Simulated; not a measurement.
Species: PSi28H36 (central Si replaced) (charge 0, multiplicity 2).

These are PBE-D3(BJ)/def2-SVP values and carry that method's errors. No frequencies were computed at this level.

Input:
```yaml
crystal:
  periodic: [false, false, false]
  atoms:
    - { symbol: P, position_ang: [0.078797, -0.078575, 0.078873] }
    - { symbol: Si, position_ang: [-1.37957, -1.405556, 1.406015] }
    - { symbol: Si, position_ang: [-2.071924, 2.078604, -2.072348] }
    - { symbol: Si, position_ang: [1.406001, -1.405605, -1.379446] }
    - { symbol: Si, position_ang: [1.405767, 1.379554, 1.405746] }
    - { symbol: Si, position_ang: [-2.681078, -2.677417, -0.04951] }
    - { symbol: Si, position_ang: [-2.877068, 0.023705, -2.878087] }
    - { symbol: Si, position_ang: [-2.674439, 0.045777, 2.688517] }
    - { symbol: Si, position_ang: [-2.880868, 2.871036, -0.013013] }
    - { symbol: Si, position_ang: [-0.049263, -2.67798, -2.680768] }
    - { symbol: Si, position_ang: [0.05202, -2.733526, 2.729263] }
    - { symbol: Si, position_ang: [-0.012401, 2.87236, -2.879622] }
    - { symbol: Si, position_ang: [-0.04733, 2.679462, 2.681429] }
    - { symbol: Si, position_ang: [2.729668, -2.733215, 0.052254] }
    - { symbol: Si, position_ang: [2.68809, 0.045838, -2.674841] }
    - { symbol: Si, position_ang: [2.73021, -0.054508, 2.730958] }
    - { symbol: Si, position_ang: [2.682814, 2.678612, -0.046894] }
    - { symbol: Si, position_ang: [-4.092446, -1.476646, -1.512453] }
    - { symbol: Si, position_ang: [-4.092251, 1.505354, 1.491554] }
    - { symbol: Si, position_ang: [-1.462971, -4.143957, -1.462695] }
    - { symbol: Si, position_ang: [-1.512127, -1.477888, -4.09271] }
    - { symbol: Si, position_ang: [-1.457401, 1.462786, 4.151816] }
    - { symbol: Si, position_ang: [-1.512618, 4.089362, 1.482223] }
    - { symbol: Si, position_ang: [1.52849, -4.163627, 1.528296] }
    - { symbol: Si, position_ang: [1.527518, -1.531311, 4.15969] }
    - { symbol: Si, position_ang: [1.490519, 1.505669, -4.091833] }
    - { symbol: Si, position_ang: [1.484109, 4.089569, -1.51161] }
    - { symbol: Si, position_ang: [4.159481, -1.530728, 1.528138] }
    - { symbol: Si, position_ang: [4.152282, 1.46203, -1.457954] }
    - { symbol: H, position_ang: [-3.344632, -3.321598, 1.124412] }
    - { symbol: H, position_ang: [-3.877871, 0.491828, -3.879158] }
    - { symbol: H, position_ang: [-3.334175, -1.131421, 3.330774] }
    - { symbol: H, position_ang: [-3.885432, 3.869689, -0.478962] }
    - { symbol: H, position_ang: [1.124793, -3.322198, -3.34407] }
    - { symbol: H, position_ang: [-1.076195, -3.417652, 3.41328] }
    - { symbol: H, position_ang: [-0.47829, 3.871744, -3.883497] }
    - { symbol: H, position_ang: [1.128738, 3.342245, 3.322702] }
    - { symbol: H, position_ang: [3.413923, -3.417281, -1.075854] }
    - { symbol: H, position_ang: [3.330086, -1.13143, -3.334718] }
    - { symbol: H, position_ang: [3.416048, 1.0714, 3.417005] }
    - { symbol: H, position_ang: [3.323892, 3.340896, 1.129566] }
    - { symbol: H, position_ang: [-4.791202, -2.490491, -2.325274] }
    - { symbol: H, position_ang: [-5.194655, -0.805763, -0.802001] }
    - { symbol: H, position_ang: [-5.193075, 0.790834, 0.822552] }
    - { symbol: H, position_ang: [-4.792813, 2.316322, 2.505617] }
    - { symbol: H, position_ang: [-2.398609, -4.79572, -2.398431] }
    - { symbol: H, position_ang: [-0.804548, -5.286056, -0.803761] }
    - { symbol: H, position_ang: [-2.325673, -2.492067, -4.790189] }
    - { symbol: H, position_ang: [-0.80189, -0.80832, -5.195855] }
    - { symbol: H, position_ang: [-2.395069, 2.39881, 4.800511] }
    - { symbol: H, position_ang: [-0.798139, 0.808976, 5.296281] }
    - { symbol: H, position_ang: [-2.32198, 4.791623, 2.496213] }
    - { symbol: H, position_ang: [-0.802414, 5.188958, 0.806833] }
    - { symbol: H, position_ang: [0.892488, -5.331164, 0.891937] }
    - { symbol: H, position_ang: [2.476242, -4.780915, 2.4762] }
    - { symbol: H, position_ang: [0.889091, -0.894764, 5.325818] }
    - { symbol: H, position_ang: [2.474785, -2.478349, 4.778923] }
    - { symbol: H, position_ang: [0.81975, 0.791177, -5.191605] }
    - { symbol: H, position_ang: [2.504254, 2.315773, -4.793806] }
    - { symbol: H, position_ang: [0.809899, 5.189655, -0.801033] }
    - { symbol: H, position_ang: [2.498289, 4.791208, -2.321304] }
    - { symbol: H, position_ang: [4.779011, -2.477776, 2.475191] }
    - { symbol: H, position_ang: [5.325369, -0.89354, 0.889895] }
    - { symbol: H, position_ang: [5.297059, 0.807815, -0.799645] }
    - { symbol: H, position_ang: [4.80053, 2.398472, -2.395531] }
basis:
  gaussian: { orbitals: def2-svp }
hamiltonian:
  xc: pbe
  dispersion: d3bj
relax:
  max_steps: 150
  f_tol: 0.02
scf:
  lower_state_search: light
magnetization:
  spin_polarized: true
  initial_magnetization: 1
```

Output:

```
[...]
these checks for a lower state are left out or cut short: starts, cluster_reference, orbital_swaps, neighbouring_geometries, increment
7783 factors; their error is unknown
mean field -230266.31624711 eV, -8462.1310419661 hartree, gradient 1.9e-5 eV, S^2 0.752122; 0 other end points of the search recorded, 0 dependent functions left out
reference -230266.31634411 eV, -8462.1310455308 hartree; 222, 221 occupied and 480, 481 virtual orbitals, 7783 factors
relax step  18: F+E_penalty+E_count = -230271.57999323 eV  Δ(F+E_penalty+E_count) = -4.294e-3 eV  max|allowed force component| = 6.394e-2 eV/Å  Δτ_max = 0.0255 Å  (41 SCF iters, accepted)
these checks for a lower state are left out or cut short: starts, cluster_reference, orbital_swaps, neighbouring_geometries, increment
7783 factors; their error is unknown
mean field -230266.32091518 eV, -8462.1312135148 hartree, gradient 2.6e-5 eV, S^2 0.752193; 0 other end points of the search recorded, 0 dependent functions left out
reference -230266.32101228 eV, -8462.1312170832 hartree; 222, 221 occupied and 480, 481 virtual orbitals, 7783 factors
relax step  19: F+E_penalty+E_count = -230271.58730199 eV  Δ(F+E_penalty+E_count) = -7.309e-3 eV  max|allowed force component| = 9.002e-2 eV/Å  Δτ_max = 0.0326 Å  (41 SCF iters, accepted)
these checks for a lower state are left out or cut short: starts, cluster_reference, orbital_swaps, neighbouring_geometries, increment
7783 factors; their error is unknown
mean field evaluation 160: about -230266.3307 eV, gradient 2.8e-1 eV
mean field -230266.33155543 eV, -8462.1316045366 hartree, gradient 2.7e-5 eV, S^2 0.752310; 0 other end points of the search recorded, 0 dependent functions left out
reference -230266.33165261 eV, -8462.1316081081 hartree; 222, 221 occupied and 480, 481 virtual orbitals, 7783 factors
relax step  20: F+E_penalty+E_count = -230271.60141977 eV  Δ(F+E_penalty+E_count) = -1.412e-2 eV  max|allowed force component| = 1.200e-1 eV/Å  Δτ_max = 0.0423 Å  (42 SCF iters, accepted)
these checks for a lower state are left out or cut short: starts, cluster_reference, orbital_swaps, neighbouring_geometries, increment
7783 factors; their error is unknown
mean field -230266.34844433 eV, -8462.1322251924 hartree, gradient 4.0e-5 eV, S^2 0.752493; 0 other end points of the search recorded, 0 dependent functions left out
reference -230266.34854164 eV, -8462.1322287682 hartree; 222, 221 occupied and 480, 481 virtual orbitals, 7783 factors
relax step  21: F+E_penalty+E_count = -230271.62475797 eV  Δ(F+E_penalty+E_count) = -2.334e-2 eV  max|allowed force component| = 1.299e-1 eV/Å  Δτ_max = 0.0578 Å  (42 SCF iters, accepted)
these checks for a lower state are left out or cut short: starts, cluster_reference, orbital_swaps, neighbouring_geometries, increment
7783 factors; their error is unknown
mean field -230266.36834064 eV, -8462.1329563681 hartree, gradient 2.3e-5 eV, S^2 0.752633; 0 other end points of the search recorded, 0 dependent functions left out
reference -230266.36843791 eV, -8462.1329599428 hartree; 222, 221 occupied and 480, 481 virtual orbitals, 7783 factors
relax step  22: F+E_penalty+E_count = -230271.64861929 eV  Δ(F+E_penalty+E_count) = -2.386e-2 eV  max|allowed force component| = 1.104e-1 eV/Å  Δτ_max = 0.0536 Å  (40 SCF iters, accepted)
these checks for a lower state are left out or cut short: starts, cluster_reference, orbital_swaps, neighbouring_geometries, increment
7783 factors; their error is unknown
mean field -230266.31692454 eV, -8462.1310668613 hartree, gradient 2.7e-5 eV, S^2 0.753200; 0 other end points of the search recorded, 0 dependent functions left out
reference -230266.31702214 eV, -8462.1310704481 hartree; 222, 221 occupied and 480, 481 virtual orbitals, 7783 factors
relax step  23: F+E_penalty+E_count = -230271.62296122 eV  Δ(F+E_penalty+E_count) = +2.566e-2 eV  max|allowed force component| = 5.167e-1 eV/Å  Δτ_max = 0.1959 Å  (44 SCF iters, rejected (line search))
these checks for a lower state are left out or cut short: starts, cluster_reference, orbital_swaps, neighbouring_geometries, increment
7783 factors; their error is unknown
mean field evaluation 192: about -230266.3878 eV, gradient 2.7e-5 eV
mean field -230266.38776629 eV, -8462.1336702477 hartree, gradient 3.8e-5 eV, S^2 0.752844; 0 other end points of the search recorded, 0 dependent functions left out
reference -230266.38786362 eV, -8462.1336738244 hartree; 222, 221 occupied and 480, 481 virtual orbitals, 7783 factors
relax step  24: F+E_penalty+E_count = -230271.67507589 eV  Δ(F+E_penalty+E_count) = -2.646e-2 eV  max|allowed force component| = 1.029e-1 eV/Å  Δτ_max = 0.0734 Å  (41 SCF iters, accepted)
these checks for a lower state are left out or cut short: starts, cluster_reference, orbital_swaps, neighbouring_geometries, increment
7783 factors; their error is unknown
mean field -230266.37826312 eV, -8462.1333210125 hartree, gradient 2.4e-5 eV, S^2 0.752842; 0 other end points of the search recorded, 0 dependent functions left out
reference -230266.37836040 eV, -8462.1333245875 hartree; 222, 221 occupied and 480, 481 virtual orbitals, 7783 factors
relax step  25: F+E_penalty+E_count = -230271.67673495 eV  Δ(F+E_penalty+E_count) = -1.659e-3 eV  max|allowed force component| = 8.744e-2 eV/Å  Δτ_max = 0.0364 Å  (40 SCF iters, accepted)
these checks for a lower state are left out or cut short: starts, cluster_reference, orbital_swaps, neighbouring_geometries, increment
7783 factors; their error is unknown
mean field -230266.38468733 eV, -8462.1335570980 hartree, gradient 1.3e-5 eV, S^2 0.752906; 0 other end points of the search recorded, 0 dependent functions left out
reference -230266.38478472 eV, -8462.1335606769 hartree; 222, 221 occupied and 480, 481 virtual orbitals, 7783 factors
relax step  26: F+E_penalty+E_count = -230271.67844408 eV  Δ(F+E_penalty+E_count) = -1.709e-3 eV  max|allowed force component| = 4.047e-2 eV/Å  Δτ_max = 0.0304 Å  (40 SCF iters, accepted)
these checks for a lower state are left out or cut short: starts, cluster_reference, orbital_swaps, neighbouring_geometries, increment
7783 factors; their error is unknown
mean field -230266.38809575 eV, -8462.1336823551 hartree, gradient 2.7e-5 eV, S^2 0.752894; 0 other end points of the search recorded, 0 dependent functions left out
reference -230266.38819306 eV, -8462.1336859311 hartree; 222, 221 occupied and 480, 481 virtual orbitals, 7783 factors
relax step  27: F+E_penalty+E_count = -230271.68014355 eV  Δ(F+E_penalty+E_count) = -1.699e-3 eV  max|allowed force component| = 1.192e-2 eV/Å  Δτ_max = 0.0192 Å  (40 SCF iters, accepted)
7783 factors; their error is unknown
mean field evaluation 224: about -230267.2445 eV, gradient 7.0e-1 eV
mean field evaluation 256: about -230265.9447 eV, gradient 1.6e0 eV
mean field -230266.38809575 eV, -8462.1336823551 hartree, gradient 2.7e-5 eV, S^2 0.752894; 5 other end points of the search recorded, 0 dependent functions left out
reference -230266.38819306 eV, -8462.1336859311 hartree; 222, 221 occupied and 480, 481 virtual orbitals, 7783 factors
Total energy: -230271.68024086 eV, -8462.3281651006 hartree
Atom 0 at    -0.192143    -0.003260     0.001315 Å, force     0.005175     0.005293    -0.006835 eV/Å
Atom 1 at    -1.238360    -1.520570     1.517964 Å, force    -0.006630     0.000703    -0.003167 eV/Å
Atom 2 at    -1.230282     1.523413    -1.520783 Å, force    -0.011923    -0.005967     0.006855 eV/Å
Atom 3 at     1.203072    -1.291645    -1.290242 Å, force    -0.001787     0.006718     0.008917 eV/Å
Atom 4 at     1.200997     1.289153     1.290063 Å, force     0.001987    -0.004886    -0.005759 eV/Å
Atom 5 at    -2.644029    -2.738478     0.067735 Å, force     0.004935     0.002061     0.004864 eV/Å
Atom 6 at    -2.636174     0.073422    -2.739232 Å, force     0.003305    -0.002717    -0.000019 eV/Å
Atom 7 at    -2.645161    -0.070463     2.734613 Å, force     0.005644    -0.001095     0.002633 eV/Å
Atom 8 at    -2.638000     2.739866    -0.070626 Å, force     0.005300    -0.000517    -0.005923 eV/Å
Atom 9 at    -0.076362    -2.696322    -2.688456 Å, force    -0.002191     0.000007    -0.001921 eV/Å
Atom 10 at     0.037425    -2.917116     2.915519 Å, force     0.006695     0.002788    -0.001683 eV/Å
Atom 11 at     0.034400     2.927411    -2.921239 Å, force     0.005910     0.000335    -0.001203 eV/Å
Atom 12 at    -0.078039     2.688806     2.693088 Å, force    -0.003671     0.000699     0.002988 eV/Å
Atom 13 at     2.568825    -2.685512     0.041199 Å, force    -0.000532    -0.004601    -0.009171 eV/Å
Atom 14 at     2.556270     0.043513    -2.692768 Å, force     0.001045    -0.004151    -0.003618 eV/Å
Atom 15 at     2.565215    -0.038506     2.688337 Å, force    -0.002467    -0.000471     0.005359 eV/Å
Atom 16 at     2.559445     2.688306    -0.043082 Å, force     0.001619     0.003429     0.005564 eV/Å
Atom 17 at    -3.919334    -1.418714    -1.425646 Å, force    -0.003952     0.004396     0.003178 eV/Å
Atom 18 at    -3.922159     1.426789     1.421180 Å, force    -0.001102    -0.001461    -0.003727 eV/Å
Atom 19 at    -1.470183    -4.121682    -1.434122 Å, force     0.002050    -0.000752     0.001393 eV/Å
Atom 20 at    -1.468388    -1.440641    -4.115210 Å, force     0.006088     0.006554    -0.005138 eV/Å
Atom 21 at    -1.469271     1.430382     4.117585 Å, force    -0.000130    -0.000725     0.000518 eV/Å
Atom 22 at    -1.469461     4.118321     1.440668 Å, force    -0.000525    -0.001570    -0.003476 eV/Å
Atom 23 at     1.480621    -4.163094     1.532870 Å, force     0.007556     0.004559     0.006098 eV/Å
Atom 24 at     1.480821    -1.535771     4.162842 Å, force     0.003705    -0.004199    -0.003552 eV/Å
Atom 25 at     1.472250     1.540443    -4.167628 Å, force     0.000620    -0.001796    -0.004803 eV/Å
Atom 26 at     1.477280     4.169057    -1.535212 Å, force    -0.001031     0.002208    -0.001228 eV/Å
Atom 27 at     3.986970    -1.467009     1.472201 Å, force    -0.007353    -0.004229     0.000473 eV/Å
Atom 28 at     3.977692     1.465127    -1.468749 Å, force    -0.003959    -0.001150    -0.000249 eV/Å
Atom 29 at    -3.598932    -3.564034     0.899417 Å, force    -0.001511     0.003524    -0.002557 eV/Å
Atom 30 at    -3.589321     0.902296    -3.569877 Å, force     0.000886    -0.003530     0.003349 eV/Å
Atom 31 at    -3.599091    -0.903167     3.560118 Å, force    -0.001464     0.003191    -0.000405 eV/Å
Atom 32 at    -3.588856     3.569643    -0.902589 Å, force    -0.003544    -0.001500     0.002473 eV/Å
Atom 33 at     0.941832    -3.487643    -3.477868 Å, force    -0.004351     0.002529     0.000012 eV/Å
Atom 34 at    -0.741806    -3.837289     3.832771 Å, force     0.000017     0.001080     0.001256 eV/Å
Atom 35 at    -0.745279     3.847928    -3.838876 Å, force     0.005452    -0.006164     0.004901 eV/Å
Atom 36 at     0.940302     3.477360     3.484598 Å, force    -0.000464    -0.000528     0.001479 eV/Å
Atom 37 at     3.378407    -3.489416    -0.953665 Å, force    -0.001027     0.002017     0.001674 eV/Å
Atom 38 at     3.364919    -0.951386    -3.497766 Å, force    -0.002001     0.002614     0.000975 eV/Å
Atom 39 at     3.372580     0.957140     3.492962 Å, force    -0.000350     0.001591     0.000327 eV/Å
Atom 40 at     3.370787     3.490367     0.951770 Å, force    -0.001131    -0.001291     0.001054 eV/Å
Atom 41 at    -4.504196    -2.404338    -2.413012 Å, force     0.000292    -0.000488    -0.002109 eV/Å
Atom 42 at    -5.073385    -0.736013    -0.746272 Å, force    -0.000916    -0.001736     0.003600 eV/Å
Atom 43 at    -5.079986     0.749562     0.742926 Å, force    -0.000786    -0.000131    -0.003444 eV/Å
Atom 44 at    -4.501370     2.415765     2.408631 Å, force     0.000721    -0.001440     0.002664 eV/Å
Atom 45 at    -2.463977    -4.763939    -2.372297 Å, force    -0.000257     0.001585    -0.000437 eV/Å
Atom 46 at    -0.682627    -5.212327    -0.762293 Å, force    -0.001656    -0.001069    -0.000249 eV/Å
Atom 47 at    -2.467707    -2.377347    -4.751322 Å, force     0.000841     0.001298     0.001499 eV/Å
Atom 48 at    -0.679949    -0.777576    -5.210664 Å, force     0.000526    -0.002160    -0.001309 eV/Å
Atom 49 at    -2.461914     2.367081     4.763661 Å, force    -0.001281    -0.000540    -0.000191 eV/Å
Atom 50 at    -0.679846     0.755783     5.205037 Å, force     0.000480     0.000992     0.002637 eV/Å
Atom 51 at    -2.467838     4.754863     2.378169 Å, force     0.002727    -0.001948    -0.001223 eV/Å
Atom 52 at    -0.680175     5.213281     0.777940 Å, force    -0.000733     0.000271    -0.001398 eV/Å
Atom 53 at     0.769715    -5.284055     0.825220 Å, force     0.001537     0.001008    -0.003266 eV/Å
Atom 54 at     2.570304    -4.770851     2.385602 Å, force    -0.004971     0.000353    -0.003337 eV/Å
Atom 55 at     0.772666    -0.831909     5.287868 Å, force    -0.000024     0.001081     0.000601 eV/Å
Atom 56 at     2.572639    -2.389950     4.764086 Å, force    -0.001912     0.002128     0.003103 eV/Å
Atom 57 at     0.755505     0.832539    -5.284929 Å, force     0.001823    -0.000539    -0.000329 eV/Å
Atom 58 at     2.565433     2.384904    -4.780404 Å, force    -0.002963    -0.002283     0.001755 eV/Å
Atom 59 at     0.764513     5.287704    -0.825265 Å, force     0.004148    -0.001130     0.001596 eV/Å
Atom 60 at     2.570592     4.779385    -2.381267 Å, force    -0.004000    -0.000990     0.001712 eV/Å
Atom 61 at     4.614365    -2.438598     2.443097 Å, force     0.000677     0.001251     0.000337 eV/Å
Atom 62 at     5.088900    -0.742815     0.751542 Å, force    -0.000736    -0.001911    -0.002103 eV/Å
Atom 63 at     5.065997     0.729532    -0.738939 Å, force     0.002330     0.003117     0.000439 eV/Å
Atom 64 at     4.622456     2.432393    -2.432289 Å, force    -0.000762     0.000283    -0.002454 eV/Å
Dipole moment:     0.088100    -0.004602     0.005994 e Å
```

Cost: very roughly 2.9 core-hours.
